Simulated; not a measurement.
Isomers of C₂H₃AlF₂, relaxed with PBE0-D4/def2-TZVP; electronic energies, one conformer each and not always the lowest. Functionals use def2-TZVPP; CBS adds triple-zeta CCSD(T) − MP2 to the MP2 limit of def2-TZVPP and def2-QZVPP.

(1) Order them by energy at frozen-core CCSD(T)/CBS, lowest first. (Best estimate.)
A. `C=[CH][Al]([F])[F]`
B. `FC(F)=[CH][AlH2]`
C. `F/C=[C](\F)[AlH2]`

(2) How do B3LYP-D4, HF/CBS(def2), B2PLYP, MP2/CBS(def2) place them (kcal/mol, against `C=[CH][Al]([F])[F]`)? (Estimate.)

## Answers

(1) A (0.0 kcal/mol), B (119.6 kcal/mol), C (131.4 kcal/mol).

(2) The calculation gave: 
```tsv
isomer	B3LYP-D4	HF/CBS(def2)	B2PLYP	MP2/CBS(def2)
`FC(F)=[CH][AlH2]`	113.6	116.7	116.7	123.7
`F/C=[C](\F)[AlH2]`	125.1	129.4	129.0	136.8
```

B3LYP here is the variant with VWN-RPA as its local correlation; programs differ in this.

Wall-clock times of runs on species here: PBE0-D4/def2-TZVP vibrational analysis (3 runs), 1.9 to 2.3 min each. They ran on 2 to 4 threads of Arm Neoverse V1 (where recorded). Some shared hosts; development build.
